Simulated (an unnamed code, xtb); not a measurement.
## Two structures of GeH5Si2−

Structure X: `[SiH2]1[SiH2][GeH-]1`, a singlet. Structure Y: a singlet given by its coordinates. Both are isolated ions in the gas phase, relaxed with PBE-D3(BJ)/def2-SVPD.

X (Å):

```yaml
atoms:
  - { symbol: Ge, position_ang: [-1.4918, 2.2393, -0.1717] }
  - { symbol: Si, position_ang: [-2.5728, 0.0747, -0.7727] }
  - { symbol: Si, position_ang: [-1.5908, 0.2535, 1.3324] }
  - { symbol: H, position_ang: [-4.0648, -0.1931, -0.8477] }
  - { symbol: H, position_ang: [-1.9102, -0.9050, -1.7260] }
  - { symbol: H, position_ang: [-0.3741, -0.6253, 1.5671] }
  - { symbol: H, position_ang: [-2.4783, 0.0958, 2.5534] }
  - { symbol: H, position_ang: [-2.9323, 2.6271, 0.4675] }
```

Y (Å):

```xyz
8

Ge   -3.1871    1.1682   -1.0396
Si   -3.3804   -0.9012   -0.1382
Si   -1.3292    1.5598    0.5030
H    -4.4251   -1.9216   -0.5892
H    -2.6010   -1.6077    0.9644
H    -0.0214    1.9314   -0.1977
H    -1.5310    2.7774    1.4066
H    -0.8979    0.4751    1.4812
```

Close contacts (Å): Ge1–Si2 2.27, Ge1–Si3 2.45, Si2–H4 1.53, Si2–H5 1.52, Si3–H6 1.53, Si3–H7 1.53, Si3–H8 1.52.

Energies in hartree; the thermal terms are from PBE-D3(BJ)/def2-SVPD harmonic frequencies (ideal gas, rigid rotor, one conformer each, 400 K, 1 atm) and include the zero-point energy:

```
                                X            Y
E, CCSD(T)/def2-SVPD  −2656.199783  −2656.203545
    E, MP2/def2-SVPD  −2656.136776  −2656.140289
  E, MP2/def2-TZVPPD  −2656.665887  −2656.669394
   zero-point energy      0.037137      0.038065
        H(400 K) − E      0.048833      0.049905
        G(400 K) − E     −0.006534     −0.006909
```

Problem. Correct the CCSD(T) difference for the basis set by the MP2 change, then work out ΔE, ΔE₀, ΔH and ΔG for X → Y in kJ/mol (1 Eh = 2625.50 kJ/mol) and the equilibrium ratio [Y]/[X].

Solution. 1. Differences Y − X: CCSD(T) −0.003762, MP2 in the small set −0.003513, MP2 in the large set −0.003507 Eh.
2. ΔE = −0.003762 + (−0.003507 − (−0.003513)) = −0.003756 Eh = −9.86 kJ/mol.
3. ΔE₀ = ΔE + ΔZPE = −0.003756 + (+0.000928) Eh = −7.42 kJ/mol.
4. ΔH = ΔE + (+0.001072) Eh = −7.05 kJ/mol.
5. ΔG = ΔE + (−0.000375) Eh = −10.85 kJ/mol, so ΔS = (ΔH − ΔG)/T = +9.5 J/(mol K).
6. kT = 1.2667 mEh, so K = [Y]/[X] = exp(−ΔG/kT) = exp(+3.26) ≈ 26.

Structure Y is favoured at this temperature. An error of 4 kJ/mol in ΔG would change K by a factor of 3.3. HF/STO-3G, r2SCAN-D4/def2-SVPD, PBE-D3(BJ)/def2-SVPD gave ΔE the other sign. Mirror images and further conformers aren't counted.

Other levels gave ΔE = −31.0 (GFN2-xTB); +83.5 (HF/STO-3G, GFN2-xTB geometries); +8.5 (r2SCAN-D4/def2-SVPD, GFN2-xTB geometries); +5.0 (PBE-D3(BJ)/def2-SVPD); −5.5 (HF/def2-SVPD); −9.2 (MP2/def2-SVPD); −9.9 (CCSD(T)/def2-SVPD) kJ/mol. The correlated steps freeze 19 core orbitals; the filled d shell of Ge is correlated, in a basis made for valence electrons. Programs: unnamed code, xtb 6.7.1.

Wall time of the runs with 8 atoms in the input: unnamed code (12 runs), 0.14 to 44 s each. They ran on 2 threads of Intel Xeon 6975P-C (Granite Rapids). Each time covers all that its run computed. The hosts were shared, and the unnamed code was a development build.
